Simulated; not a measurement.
Isolated molecules relaxed with PBE0-D4/def2-TZVP; ΔE leaves out vibrations. CCSD(T)/CBS is the MP2 limit (def2-TZVPP, def2-QZVPP) plus CCSD(T) − MP2 in def2-TZVPP, frozen cores. Functionals use def2-TZVPP. For Br, Ga, Ge outer-core shells are correlated without core-valence functions, which leaves a few kJ/mol of doubt a bond. Scalar relativity is left out up to krypton. Each species was taken in one conformer, which may not be the lowest.

Consider the redistribution: `S[SiH2][GeH3]` + `C[O][Ga]([SH])[Br]` → `CO[SiH2][GeH3]` + `[SH][Ga]([SH])[Br]`.

```csv
species,B2PLYP energy (Eh)
`S[SiH2][GeH3]`,-2767.71390
`C[O][Ga]([SH])[Br]`,-5012.15933
`CO[SiH2][GeH3]`,-2484.13321
`[SH][Ga]([SH])[Br]`,-5295.76364
```

Problem. Work out ΔE.

Solution. ΔE = (-2484.13321) + (-5295.76364) − (-2767.71390) − (-5012.15933) = -0.02362 Eh = -14.8 kcal/mol. CCSD(T)/CBS gives -14.6 kcal/mol.

Largest T1 diagnostic among the species: 0.012.

From PBE to PBE0 (25 % exact exchange), in def2-TZVPP and without D4, ΔE moves by −1.2 kcal/mol. In def2-TZVPP, CCSD(T) changes the Hartree–Fock value by +3.1 kcal/mol (the triples alone add +0.5 kcal/mol) and MP2 changes it by +3.0 kcal/mol.

Wall times of runs on species here: PBE0-D4/def2-TZVP vibrational analysis (3 runs), 92 s to 4.4 min each. They ran on 2 to 4 threads of various AMD EPYC and Arm Neoverse processors, plus one NVIDIA H100 GPU for one of the runs. Shared hosts and GPUs; development build.
